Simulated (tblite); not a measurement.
Species: C₅H₁₃N₂ (doublet state).
Z-matrix (Å and degrees, GFN2-xTB geometry), rows numbered from 1:
```
C 
C   1  1.5230
C   2  1.5266  1  111.72
N   3  1.4505  2  110.21  1  -174.43
C   4  1.4740  3  114.61  2   179.42
C   5  1.4831  4  115.52  3    72.88
N   6  1.4007  5  117.87  4    77.24
H   1  1.0873  2  110.62  3  -179.28
H   1  1.0881  2  110.56  3   -59.20
H   1  1.0876  2  110.47  3    60.70
H   2  1.0929  1  109.55  3   121.04
H   2  1.0910  1  109.97  3  -120.70
H   3  1.0953  2  109.59  1   -56.73
H   3  1.1033  2  109.06  1    60.92
H   4  1.0170  3  109.36  2   -58.30
H   5  1.0964  4  105.89  3  -165.57
H   5  1.0936  4  106.65  3   -50.06
H   6  1.0777  5  119.91  4   -70.75
H   7  1.0104  6  114.22  5   168.82
H   7  1.0124  6  113.12  5    38.63
```

Computed values, GFN2-xTB/tblite, gas phase, harmonic and unscaled. Against measured fundamentals such values can be off by several per cent, at times by over 20. One conformer, not necessarily the lowest. Open shells enter through the occupations alone, without spin polarisation, and single modes of such species can be off by tens of per cent.

Harmonic wavenumbers (cm⁻¹): 43.2, 55.5, 88.9, 137.0, 192.6, 225.2, 240.7, 325.6, 398.2, 431.7, 479.4, 576.8, 784.7, 791.7, 816.8, 893.9, 909.8, 949.7, 969.7, 1004.3, 1078.7, 1095.8, 1122.8, 1136.8, 1170.4, 1220.0, 1240.2, 1257.8, 1278.0, 1303.4, 1305.5, 1364.3, 1374.8, 1398.5, 1414.7, 1459.3, 1493.8, 1496.9, 1503.9, 1506.3, 1506.8, 2815.8, 2914.5, 2939.4, 2950.6, 2967.2, 2994.8, 3029.5, 3034.7, 3039.8, 3090.2, 3346.4, 3383.9, 3446.4.

A = 6676, B = 975.3, C = 943.4 MHz; mass 101.108 u (most abundant isotopes); point group C1, symmetry number 1; spin multiplicity 2.

**Question.** What is the zero-point energy?

**Answer.** Half the sum of the wavenumbers: 38999 cm⁻¹ = 466.52 kJ/mol.

**Question.** Give the ideal-gas entropy at 400 K and 1 bar in the rigid-rotor, harmonic-oscillator model (classical rotation).

**Answer.** Translation 172.54, rotation 122.28, vibration 158.17, spin (R ln 2) 5.76: S = 458.7 J/(mol K).

**Question.** And Cp and H(400 K) − H(0)?

**Answer.** Cp = 190.11 J/(mol K), of which vibrations give 156.85 (their classical limit is 54 R = 449.0); H(400 K) − H(0) = 45.03 kJ/mol without the zero-point energy, 31.72 from vibrations.

**Question.** Blend soft modes into free rotors: weight 1/[1 + (100 cm⁻¹/ν̃)⁴] for the oscillator and the rest for a rotor with moment μB/(μ + B), μ = h/(8π²ν), B = 10⁻⁴⁴ kg m². What vibrational entropy results?

**Answer.** 142.50 J/(mol K) in place of 158.17, which changes −T·S at 400 K by +6.27 kJ/mol.

**Question.** Which modes carry the vibrational entropy at 400 K?

**Answer.** 43.2 cm⁻¹: 23.80; 55.5 cm⁻¹: 21.73; 88.9 cm⁻¹: 17.83; 137.0 cm⁻¹: 14.28; 192.6 cm⁻¹: 11.53; 225.2 cm⁻¹: 10.29 J/(mol K); the other 48 give 58.70 together.

**Question.** What must be added to the electronic energy to get the Gibbs energy at 400 K and 1 bar?

**Answer.** ZPE + [H(400 K) − H(0)] − T·S = 466.52 + 45.03 − 183.50 = 328.05 kJ/mol.

**Question.** How do the functions run with temperature in this model?

**Answer.** 
| T (K) | S (J/(mol K)) | Cp (J/(mol K)) | H − H(0) (kJ/mol) | G − H(0) (kJ/mol) | ln q(vib) |
| --- | --- | --- | --- | --- | --- |
| 150 | 328.5 | 95.2 | 9.91 | -39.36 | 3.33 |
| 250 | 384.9 | 129.5 | 21.09 | -75.12 | 5.87 |
| 298.15 | 409.3 | 148.4 | 27.78 | -94.25 | 7.04 |
| 600 | 549.7 | 259.4 | 90.35 | -239.46 | 14.23 |
| 900 | 669.1 | 328.9 | 179.41 | -422.77 | 21.10 |

q(vib) and H(0) count from the zero-point level.

Hindered rotation and anharmonicity are outside this model. Other conformers, if any are populated, would add a mixing term that is left out. The structure is chiral; the term R ln 2 for an equal mix with its mirror image is left out.

On Arm Neoverse V1, one thread, on a shared host, this took 0.58 s. The figure is for the frequency step alone.
